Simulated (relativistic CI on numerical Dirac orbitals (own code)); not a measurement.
Radial parameters of Mc66+

These numbers are calculated, not measured: Dirac-Coulomb-Breit CI, orbitals from a KLI potential per configuration, QED by a radiative potential, unscaled Slater integrals (own radial code, finite nucleus).

Slater integrals F^k, G^k are unscaled and averaged over j, outside the closed core [Ar] 3d10; ζ comes from projecting the Hamiltonian with its Breit term on Σ l·s of the shell.

- 4s2.4p6.4d10.4f3: F^2(4f,4f) = 498150, F^4(4f,4f) = 327930, F^6(4f,4f) = 240910, ζ(4f) = 119760 cm⁻¹; <r>(4f) = 0.2154, <r^2>(4f) = 0.05242 (bohr units).
- 4s2.4p6.4d9.4f4: ζ(4d) = 532550, F^2(4f,4f) = 497570, F^4(4f,4f) = 327520, F^6(4f,4f) = 240600, F^2(4d,4f) = 427260, F^4(4d,4f) = 276370, G^1(4d,4f) = 413200, G^3(4d,4f) = 291750, G^5(4d,4f) = 216440, ζ(4f) = 119170 cm⁻¹; <r>(4d) = 0.2349, <r^2>(4d) = 0.06333, <r>(4f) = 0.2156, <r^2>(4f) = 0.05252 (bohr units).
- 4s2.4p6.4d10.4f2.5s: F^2(4f,4f) = 500370, F^4(4f,4f) = 329470, F^6(4f,4f) = 242060, ζ(4f) = 121050, G^3(4f,5s) = 70098 cm⁻¹; <r>(4f) = 0.2145, <r^2>(4f) = 0.052, <r>(5s) = 0.3682, <r^2>(5s) = 0.152 (bohr units).

Averages of the first 10 configurations, taken without configuration mixing, which lowers the lowest level and can move excited configurations by several eV; other configurations of the list can lie among them:

```csv
Configuration,Parity,States,Average energy above the lowest level (eV)
4s2.4p6.4d10.4f3,odd,364,101.6
4s2.4p6.4d9.4f4,even,10010,632.4
4s2.4p6.4d10.4f2.5s,even,182,869.1
4s2.4p5.4d10.4f4,odd,6006,1447.8
4s2.4p6.4d10.4f.5s2,odd,14,1657.1
4s2.4p6.4d10.4f2.5p,odd,546,1264.9
4s2.4p6.4d9.4f3.5s,odd,7280,1394.1
4s.4p6.4d10.4f4,even,2002,2365.4
4s2.4p6.4d10.4f.5s.5p,even,168,2047.9
4s2.4p6.4d10.4f2.5d,even,910,1622.9
```

Time and hardware: the run behind this took 3.2 s of wall time on one thread (processor not recorded).
